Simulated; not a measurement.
Al5Ga. Charge 0, multiplicity 1. Geometry relaxed at PBE-D4/def2-SVP.

Cartesian coordinates in Å:
```
Al 0.690 -1.699 -1.065
Al 0.277 0.776 -1.851
Al -1.555 -0.278 -0.478
Al 1.301 1.808 0.324
Al 0.056 -1.528 1.501
Ga -0.769 0.921 1.570
```

The restricted singlet is unstable towards broken spin symmetry in Hartree–Fock (as tested in another run); at PBE-D4/def2-SVP this wasn't settled. The structure comes from a short search, and lower isomers may exist.

(1) Estimate the harmonic wavenumbers at RKS PBE-D4/def2-SVP (unscaled). Is this a minimum?

## Answers

(1) 52, 66, 82, 137, 180, 204, 231, 263, 266, 281, 284, 343 cm⁻¹. Yes, no mode is imaginary beyond noise. Zero-point energy 14.3 kJ/mol. It took 40 s on 4 threads of Arm Neoverse V2 on a shared host.
